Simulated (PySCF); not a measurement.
Predicted microwave data (PBE0/pcSseg-1 in PySCF (dipole) on a GFN2-xTB geometry, gas phase) for one isomer of C7H10OSSi:

| Property | Result |
| --- | --- |
| Rotational constants | A = 2636, B = 504.2, C = 458.7 MHz |
| Dipole components | \|μa\| = 1.03 D, \|μb\| = 0.05 D, \|μc\| = 1.16 D |
| Inertial defect | -92.16 u·Å² |
| κ | -0.96 |

**Question.** Which structure is it? (One computed conformer of each.)
A. `[CH3:1][c:2]1[s:3][cH:4][cH:5][c:6]1/[CH:7]=[CH:8]\[O:9][SiH3:10]` with C5–C6–C7–C8 -1°, C7–C8–O9–Si10 -176°
B. `[CH3:1][O:2][c:3]1[cH:4][cH:5][c:6]([S:7][SiH3:8])[cH:9][cH:10]1` with C1–O2–C3–C4 3°, C5–C6–S7–Si8 94°
C. `[CH3:1][O:2][C:3]1=[CH:4][C@@H:5]2[C:6]([S:7][SiH3:8])=[CH:9][C@H:10]12` with C1–O2–C3–C4 178°, C5–C6–S7–Si8 5°
D. `[CH3:1]/[CH:2]=[CH:3]/[SiH2:4][C:5]#[C:6][C:7](=[S:8])[O:9][CH3:10]` with C2–C3–Si4–C5 134°, C6–C7–O9–C10 -179°
E. `[cH:1]1[cH:2][o:3][c:4]([Si@H:5]2[CH2:6][CH2:7][CH2:8][S:9]2)[cH:10]1` with O3–C4–Si5–C6 82°, C4–Si5–C6–C7 99°, Si5–C6–C7–C8 44°, C6–C7–C8–S9 -55°, C7–C8–S9–Si5 36°

**Answer.** C. It is COC1=C[C@@H]2C(S[SiH3])=C[C@H]12, a near-prolate asymmetric top, point group C1. The candidates at the same level (rigid rotor, commonest isotopes):

```csv
SMILES,A (MHz),B (MHz),C (MHz),μa (D),μb (D),μc (D),Δ (u·Å²),point group,rotor
c1coc([Si@H]2CCCS2)c1,2234,593.1,540.7,0.20,1.49,1.29,-143.74,C1,near-prolate asymmetric top
Cc1sccc1/C=C\O[SiH3],2344,465.6,391.2,1.58,0.98,0.06,-9.21,near Cs,near-prolate asymmetric top
COC1=C[C@@H]2C(S[SiH3])=C[C@H]12,2636,504.2,458.7,1.03,0.05,1.16,-92.16,C1,near-prolate asymmetric top
C/C=C/[SiH2]C#CC(=S)OC,1962,309.8,288.0,0.94,0.62,1.29,-133.63,C1,near-prolate asymmetric top
COc1ccc(S[SiH3])cc1,2749,441.4,432.0,1.92,1.24,1.45,-159.09,C1,near-prolate asymmetric top
```

`c1coc([Si@H]2CCCS2)c1` has C 18 % too high; `COc1ccc(S[SiH3])cc1` has B 12 % too low; `Cc1sccc1/C=C\O[SiH3]` has C 15 % too low; `C/C=C/[SiH2]C#CC(=S)OC` has B 39 % too low. No structure here is proved a minimum.

Time and hardware: 5 timed runs behind this (PBE0/pcSseg-1 NMR shielding; inputs of 20 atoms) needed 55 s to 1.9 min of wall time each (median 75 s), on one thread of various Arm Neoverse processors. The hosts were shared, so the times are rough.
